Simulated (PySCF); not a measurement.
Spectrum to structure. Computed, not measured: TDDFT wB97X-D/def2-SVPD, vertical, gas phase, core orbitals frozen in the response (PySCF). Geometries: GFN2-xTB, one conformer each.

| state | ν̃ (cm⁻¹) | f | main configurations (H = HOMO, L = LUMO) |
| --- | --- | --- | --- |
| S1 | 52920 | 0.0095 | H→L (50%), H→L+1 (37%) |
| S2 | 53460 | 0.0009 | H→L+5 (57%) |
| S3 | 54860 | 0.0052 | H-1→L (30%), H-1→L+1 (30%), H→L+5 (20%) |
| S4 | 55970 | 0.0082 | H-1→L+5 (31%), H→L+3 (22%), H→L+6 (11%) |
| S5 | 56820 | 0.0044 | H-1→L+3 (25%), H-1→L+7 (18%), H-1→L+6 (14%) |
| S6 | 59650 | 0.0031 | H→L+1 (40%), H→L (28%) |
| S7 | 59700 | 0.0049 | H-2→L (81%) |
| S8 | 62360 | 0.030 | H→L+2 (76%), H→L+3 (14%) |

Orbital energies (eV): HOMO-3 -10.77, HOMO-2 -10.05, HOMO-1 -9.03, HOMO -8.75, LUMO 2.06, LUMO+1 2.24, LUMO+2 2.76.

Problem. Which candidate is it? All have the formula C5H10OSi.
A. `CO[C@@H]1C=CC[SiH2]1`
B. `C=C/C=C/O[SiH2]C`
C. `CO[SiH]1CC=CC1`
D. `CC#CC[SiH2]OC`

Solution. D. Its S1 lies at 6.56 eV; the nearest of the others has S1 at 6.30 eV. S1 is HOMO→LUMO (50%), HOMO→LUMO+1 (37%). Löwdin shares by element: HOMO carbon 84% or more (atoms not listed hold the other 16%); LUMO silicon 22%, hydrogen 18% or more, carbon 16% or more (atoms not listed hold the other 45%). At the same level the other candidates give, for their lowest levels:
- `C=C/C=C/O[SiH2]C`: 5.62 eV (f 0.959); 6.19 eV (f 0.003); 6.63 eV (f 0.000); 6.82 eV (f 0.010); 7.01 eV (f 0.001); T1 3.21 eV; HOMO -7.87, LUMO 1.28 eV
- `CO[C@@H]1C=CC[SiH2]1`: 6.30 eV (f 0.021); 6.66 eV (f 0.033); 6.88 eV (f 0.005); 7.26 eV (f 0.143); 7.41 eV (f 0.015); T1 4.58 eV; HOMO -8.70, LUMO 2.09 eV
- `CO[SiH]1CC=CC1`: 6.93 eV (f 0.012); 7.22 eV (f 0.147); 7.35 eV (f 0.028); 7.38 eV (f 0.009); 7.46 eV (f 0.012); T1 4.60 eV; HOMO -8.82, LUMO 2.23 eV

The values belong to the conformer `[CH3:1][C:2]#[C:3][CH2:4][SiH2:5][O:6][CH3:7]`: C3–C4–Si5–O6 180°, C4–Si5–O6–C7 180°.
Triplets come from the Tamm–Dancoff approximation.

Run times: 4 timed runs behind this (TDDFT wB97X-D/def2-SVPD; inputs of 17 atoms) took 59 s to 1.9 min of wall time each, on one thread of Arm Neoverse V1 or Arm Neoverse V2. The hosts were shared with other jobs, which can slow a run.
